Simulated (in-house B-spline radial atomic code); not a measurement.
**Removing one electron from Th8+**

Closed shell [Xe] 4f14 5d10 6s2 (6p1/2)2. Computed with a B-spline radial code for spherical atoms: Koopmans values of Dirac-Hartree-Fock plus a diagonal self-energy, in second order or with its direct term screened (direct RPA, with the hole-particle interaction, or full time-dependent Hartree-Fock), linearised in energy; no-pair Dirac-Coulomb Hamiltonian, finite nucleus. Shifts add to the Koopmans value (the ΔSCF shift is orbital relaxation alone); the final value takes TDHF screening with Breit and QED.

The shells are closed in jj coupling only; the real ground state mixes other jj configurations.

Command:
```bash
python run_mb.py task.json out
```
Settings (nuclear radius in fm, box in bohr, cutoff in hartree; a minus after a letter marks j = l - 1/2):
```
basis_form          2
Z                   90
core_configuration  [Xe] 4f14 5d10 6s2 6p-2
rms_radius          5.7848
mass_number         232
speed_of_light      137.036
box_radius          8.273
lmax                7
intervals           60
virtual_cutoff      32400.0
```

Cost of the run: 3.3 min on 1 thread of Arm Neoverse N1, with other jobs on the host.

Energies in eV:

| subshell | Koopmans | ΔSCF shift | second order | direct RPA | hole-particle | TDHF | Breit + QED | final |
| --- | --- | --- | --- | --- | --- | --- | --- | --- |
| 6p1/2 | 118.17 | -0.312 | ? | ? | ? | ? | ? | ? |

What does the self-energy do to 6p1/2?

It shifts the removal energy by 1.232 eV in second order, 1.036 with direct RPA, 1.112 with the hole-particle term and 1.182 with TDHF screening (quasi-particle weight 0.980); Breit and QED add -0.178 eV. The final value is 119.17 eV, against 118 ± 2.2 eV (NIST, tabulated theory).
